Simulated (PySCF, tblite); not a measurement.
Isomers of C3H12SSi3. Computed values, GFN2-xTB/tblite, gas phase, harmonic and unscaled. Against measured fundamentals such values can be off by several per cent, at times by over 20. Modes of hydrogen on silicon and sulfur can be 10 to 20 % off. One conformer each.

Electronic energies: PBE0/pcSseg-1 single points on the GFN2-xTB geometries (PySCF, gas phase).

| SMILES | electronic energy, lowest = 0 (kcal/mol) |
| --- | --- |
| CC(=S)C[SiH]([SiH3])[SiH3] | 28.6 |
| CC(=S)[C@@H]([SiH3])[SiH2][SiH3] | 32.6 |
| CS[C@@H]1C[Si@H]([SiH3])[SiH2]1 | 31.9 |
| C=C(C)[SiH2]S[SiH2][SiH3] | 3.3 |
| C=CC[SiH2][SiH2]S[SiH3] | 5.3 |
| [SiH3]C[C@@H]1C[Si@@H](S)[SiH2]1 | 13.3 |
| C=CSC[SiH]([SiH3])[SiH3] | 40.5 |
| CS[Si@@H]1[SiH2]C[C@@H]1[SiH3] | 13.2 |
| CS[SiH2][SiH]1C[SiH2]C1 | 0.0 |

How do GFN2-xTB zero-point energies change the relative energies?

```json
{"SMILES": "CS[SiH2][SiH]1C[SiH2]C1", "ZPE (kcal/mol)": "83.2", "of it from modes above 1550 cm⁻¹": "46.0", "electronic (kcal/mol)": "0.0", "with ZPE, lowest = 0 (kcal/mol)": "0.0", "lowest mode (cm⁻¹)": "13", "rings": "1"}
{"SMILES": "C=C(C)[SiH2]S[SiH2][SiH3]", "ZPE (kcal/mol)": "80.4", "of it from modes above 1550 cm⁻¹": "46.6", "electronic (kcal/mol)": "3.3", "with ZPE, lowest = 0 (kcal/mol)": "0.5", "lowest mode (cm⁻¹)": "17", "rings": "0"}
{"SMILES": "C=CC[SiH2][SiH2]S[SiH3]", "ZPE (kcal/mol)": "80.5", "of it from modes above 1550 cm⁻¹": "46.8", "electronic (kcal/mol)": "5.3", "with ZPE, lowest = 0 (kcal/mol)": "2.6", "lowest mode (cm⁻¹)": "4i", "rings": "0"}
{"SMILES": "CS[Si@@H]1[SiH2]C[C@@H]1[SiH3]", "ZPE (kcal/mol)": "82.2", "of it from modes above 1550 cm⁻¹": "44.7", "electronic (kcal/mol)": "13.2", "with ZPE, lowest = 0 (kcal/mol)": "12.2", "lowest mode (cm⁻¹)": "34", "rings": "1"}
{"SMILES": "[SiH3]C[C@@H]1C[Si@@H](S)[SiH2]1", "ZPE (kcal/mol)": "81.2", "of it from modes above 1550 cm⁻¹": "43.9", "electronic (kcal/mol)": "13.3", "with ZPE, lowest = 0 (kcal/mol)": "11.3", "lowest mode (cm⁻¹)": "27", "rings": "1"}
{"SMILES": "CC(=S)C[SiH]([SiH3])[SiH3]", "ZPE (kcal/mol)": "79.7", "of it from modes above 1550 cm⁻¹": "43.7", "electronic (kcal/mol)": "28.6", "with ZPE, lowest = 0 (kcal/mol)": "25.1", "lowest mode (cm⁻¹)": "20", "rings": "0"}
{"SMILES": "CS[C@@H]1C[Si@H]([SiH3])[SiH2]1", "ZPE (kcal/mol)": "81.6", "of it from modes above 1550 cm⁻¹": "44.6", "electronic (kcal/mol)": "31.9", "with ZPE, lowest = 0 (kcal/mol)": "30.2", "lowest mode (cm⁻¹)": "28", "rings": "1"}
{"SMILES": "CC(=S)[C@@H]([SiH3])[SiH2][SiH3]", "ZPE (kcal/mol)": "78.5", "of it from modes above 1550 cm⁻¹": "42.7", "electronic (kcal/mol)": "32.6", "with ZPE, lowest = 0 (kcal/mol)": "27.9", "lowest mode (cm⁻¹)": "9i", "rings": "0"}
{"SMILES": "C=CSC[SiH]([SiH3])[SiH3]", "ZPE (kcal/mol)": "78.6", "of it from modes above 1550 cm⁻¹": "46.3", "electronic (kcal/mol)": "40.5", "with ZPE, lowest = 0 (kcal/mol)": "35.9", "lowest mode (cm⁻¹)": "13i", "rings": "0"}
```

The zero-point energies span 4.7 kcal/mol, from `CC(=S)[C@@H]([SiH3])[SiH2][SiH3]` to `CS[SiH2][SiH]1C[SiH2]C1`. Slightly imaginary modes are left out of the zero-point energy: `C=CC[SiH2][SiH2]S[SiH3]` 4.1i cm⁻¹, `CC(=S)[C@@H]([SiH3])[SiH2][SiH3]` 9.3i cm⁻¹ and `C=CSC[SiH]([SiH3])[SiH3]` 13.0i cm⁻¹. The lowest isomer stays, but the order above it changes.

And how do the electronic energies of GFN2-xTB itself compare?

`CS[SiH2][SiH]1C[SiH2]C1` 25.7; `C=C(C)[SiH2]S[SiH2][SiH3]` 0.0; `C=CC[SiH2][SiH2]S[SiH3]` 0.4; `CS[Si@@H]1[SiH2]C[C@@H]1[SiH3]` 23.3; `[SiH3]C[C@@H]1C[Si@@H](S)[SiH2]1` 17.4; `CC(=S)C[SiH]([SiH3])[SiH3]` 32.6; `CS[C@@H]1C[Si@H]([SiH3])[SiH2]1` 44.7; `CC(=S)[C@@H]([SiH3])[SiH2][SiH3]` 25.3; `C=CSC[SiH]([SiH3])[SiH3]` 51.0 kcal/mol, lowest = 0. Against the energies above, taken from the same isomer `CS[SiH2][SiH]1C[SiH2]C1`, the largest difference is 33.0 kcal/mol.

What do entropy and thermal enthalpy add at 298.15 K and 1 bar (rigid rotor, harmonic oscillator, one conformer each)?

| SMILES | point group | symmetry number | S (cal/(mol K)) | H − H(0) (kcal/mol) | ZPE + H − H(0) − TS (kcal/mol) |
| --- | --- | --- | --- | --- | --- |
| CS[Si@@H]1[SiH2]C[C@@H]1[SiH3] | C1 | 1 | 112.3 | 8.49 | 57.2 |
| [SiH3]C[C@@H]1C[Si@@H](S)[SiH2]1 | C1 | 1 | 110.2 | 8.30 | 56.6 |
| CS[C@@H]1C[Si@H]([SiH3])[SiH2]1 | C1 | 1 | 114.5 | 8.63 | 56.1 |

Not tabulated: `CS[SiH2][SiH]1C[SiH2]C1` (lowest mode only 13 cm⁻¹); `C=C(C)[SiH2]S[SiH2][SiH3]` (lowest mode only 17 cm⁻¹); `C=CC[SiH2][SiH2]S[SiH3]` (lowest mode only 4i cm⁻¹); `CC(=S)C[SiH]([SiH3])[SiH3]` (lowest mode only 20 cm⁻¹); `CC(=S)[C@@H]([SiH3])[SiH2][SiH3]` (lowest mode only 9i cm⁻¹); `C=CSC[SiH]([SiH3])[SiH3]` (lowest mode only 13i cm⁻¹).

Wall-clock times with 19 atoms in the input: PBE0/pcSseg-1 NMR shielding in PySCF (9 runs), 44 to 97 s each. They ran on one thread of Arm Neoverse N1 or Arm Neoverse V1. The times give a sense of scale. The hosts were shared, so the times are rough.
